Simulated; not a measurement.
Values are calculated unless marked as measured or tabulated.
Species: Tb3+. Configuration: [Kr] 4d10 4f9 5s1 5p6 (not the ground configuration).

Code: a radial shooting solver on a logarithmic mesh with Libxc functionals. Model: Dirac Kohn-Sham, BLYP, spin-unpolarised, spherical densities, point nucleus; open shells fill j = l - 1/2 first.

Energy parts (Ry):
total: -23433.2196
kinetic: 25632.6597
electron-nucleus: -57560.4707
Hartree: 9009.1303
exchange-correlation: -514.5388

Orbitals (lengths in bohr, moments of r in powers of bohr):
orbital  occ.  eigenvalue (Ry)      <r^4>      <r>
1s1/2       2        -3810.257  1.063e-06  0.02150
2s1/2       2        -633.0340  0.0001674  0.09094
2p1/2       2        -601.6737  0.0001033  0.07588
2p3/2       4        -546.7741  0.0001369  0.08283
3s1/2       2        -141.9759   0.006466   0.2389
3p1/2       2        -128.3455   0.005859   0.2286
3p3/2       4        -117.0129   0.007234   0.2418
3d3/2       4        -93.53895   0.005195   0.2141
3d5/2       6        -91.06593   0.005545   0.2182
4s1/2       2        -29.78000     0.1601   0.5417
4p1/2       2        -24.44363     0.1819   0.5530
4p3/2       4        -21.92297     0.2249   0.5833
4d3/2       4        -13.13980     0.3221   0.6182
4d5/2       6        -12.68506     0.3452   0.6290
5s1/2       1         -5.54443      5.430    1.308
5p1/2       2         -4.07225      8.755    1.456
5p3/2       4         -3.72449      11.10    1.546
4f5/2       6         -2.33119      2.489   0.8539
4f7/2       3         -2.27189      2.677   0.8671

The highest occupied level is 4f7/2 at -30.911 eV. The density falls to 0.001 e/bohr^3 at r = 3.27 bohr. Summed over all electrons, <r^2> = 34.81 bohr^2, which gives a Langevin (diamagnetic) susceptibility term of -27.6 x 10^-6 cm^3/mol.

Run on one thread of a shared host, so times are rough (Arm Neoverse N1): 0.22 s of CPU time, 0.22 s wall, 15 iterations on 2501 mesh points.
